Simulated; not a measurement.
Species: Sc III. Configuration: [Ne] 3s2 3p5 3d1 4f1 (not the ground configuration). All-electron calculation, scalar-relativistic Kohn-Sham, r2SCAN, spin-polarised, spherical densities, finite nucleus; open shells are filled with parallel spins first; meta-GGA in the generalised Kohn-Sham scheme; Fermi nuclear charge, rms radius 3.5459 fm. Program: a radial shooting solver on a logarithmic mesh with Libxc functionals.

Radial electron density D(r) = 4 pi r^2 rho(r):

r (bohr),D(r) (e/bohr),spin D(r)
0.009922,5.267,0.000106
0.01323,8.101,0.000292
0.01751,11.78,0.000785
0.02335,16.32,0.00214
0.0309,20.77,0.00552
0.04121,24.09,0.0139
0.05453,24.72,0.0323
0.07273,22.35,0.0700
0.097,19.02,0.135
0.1283,18.52,0.218
0.1712,22.33,0.287
0.2265,26.13,0.274
0.3021,23.55,0.178
0.4029,14.56,0.192
0.5331,7.652,0.599
0.711,7.276,1.37
0.9408,8.466,1.82
1.255,6.195,1.46
1.674,2.537,0.729
2.214,0.6193,0.262
2.953,0.1544,0.126
3.908,0.1627,0.162
5.212,0.2082,0.208
6.896,0.1513,0.151
9.198,0.04527,0.0453
12.27,0.004021,0.00402

D(r) has 4 maxima, at r = 0.0503, 0.240, 0.919, 5.21 bohr, and minima at 0.116, 0.621, 3.28 bohr, inside which lie 2.14, 10.43, 18.07 electrons.

Time and hardware: the calculation behind this needed 0.31 s (wall time) on one thread (processor not recorded).
